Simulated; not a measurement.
Sg IV, 103 electrons, occupied as [Hg] 5f14 6p5.5 6d3.5 (fractional occupations, a model configuration).

Method: Dirac Kohn-Sham, BLYP, spin-unpolarised, spherical densities, point nucleus; open shells are shared between the two j in proportion to 2j + 1; computed with a radial shooting solver on a logarithmic mesh with Libxc functionals.

Energy parts (hartree):
part                        energy
total                  -40827.2466
kinetic                 55854.2430
electron-nucleus      -110751.0358
Hartree                 14700.6588
exchange-correlation     -631.1125

Orbitals (lengths in bohr, moments of r in powers of bohr; <r^-3> diverges for s and p1/2; r(max) is where P^2 peaks):
orbital     occ.  eigenvalue (hartree)      <r^2>    r(max)      <r>  <r^-3>  small-component weight
1s1/2          2             -6099.760  0.0001687  0.006024  0.01081       -                1.81e-01
2s1/2          2             -1207.885   0.002426   0.03827  0.04451       -                4.39e-02
2p1/2          2             -1168.451   0.001610   0.02593  0.03519       -                4.41e-02
2p3/2          4             -874.5190   0.002764   0.03693  0.04757   59890                3.45e-02
3s1/2          2             -318.9150    0.01591    0.1094   0.1172       -                1.53e-02
3p1/2          2             -301.3004    0.01408    0.1004   0.1092       -                1.53e-02
3p3/2          4             -231.0985    0.02008    0.1218   0.1313   15840                1.25e-02
3d3/2          4             -205.4423    0.01479   0.09254   0.1122    2859                1.24e-02
3d5/2          6             -192.6977    0.01633   0.09793   0.1184    1995                1.17e-02
4s1/2          2             -88.72244    0.07200    0.2425   0.2521       -                5.86e-03
4p1/2          2             -80.53449    0.07066    0.2376   0.2487       -                5.75e-03
4p3/2          4             -60.98544    0.09547    0.2774   0.2898    4515                4.66e-03
4d3/2          4             -48.72511    0.09166    0.2636   0.2821   788.2                4.44e-03
4d5/2          6             -45.40781    0.09892    0.2742   0.2934   531.7                4.20e-03
4f5/2          6             -29.26435    0.08680    0.2262   0.2738   141.7                3.85e-03
4f7/2          8             -28.31251    0.09005    0.2307   0.2791   129.7                3.76e-03
5s1/2          2             -22.32702     0.2858    0.4876   0.5053       -                2.13e-03
5p1/2          2             -18.84924     0.3014    0.4955   0.5177       -                2.02e-03
5p3/2          4             -13.51449     0.4067    0.5727   0.6018    1223                1.58e-03
5d3/2          4              -8.59175     0.4749    0.5984   0.6469   187.9                1.35e-03
5d5/2          6              -7.82001     0.5154    0.6214   0.6739   123.9                1.26e-03
5f5/2          6              -2.21849     0.8528    0.6975   0.8491   21.27                8.05e-04
5f7/2          8              -2.08169     0.9015    0.7120   0.8722   18.96                7.68e-04
6s1/2          2              -4.39351      1.295    0.9973    1.078       -                5.62e-04
6p1/2    1.83333              -3.27157      1.548     1.065    1.175       -                4.70e-04
6p3/2    3.66667              -2.32661      2.265     1.271    1.421   201.6                3.20e-04
6d3/2        1.4              -1.13260      4.170     1.604    1.912   17.78                1.69e-04
6d5/2        2.1              -1.06181      4.634     1.692    2.017   11.20                1.51e-04

The highest occupied level is 6d5/2 at -28.893 eV. The density falls to 0.001 e/bohr^3 at r = 3.70 bohr.

The calculation behind this took 0.3 s (wall time) on one thread (processor not recorded).
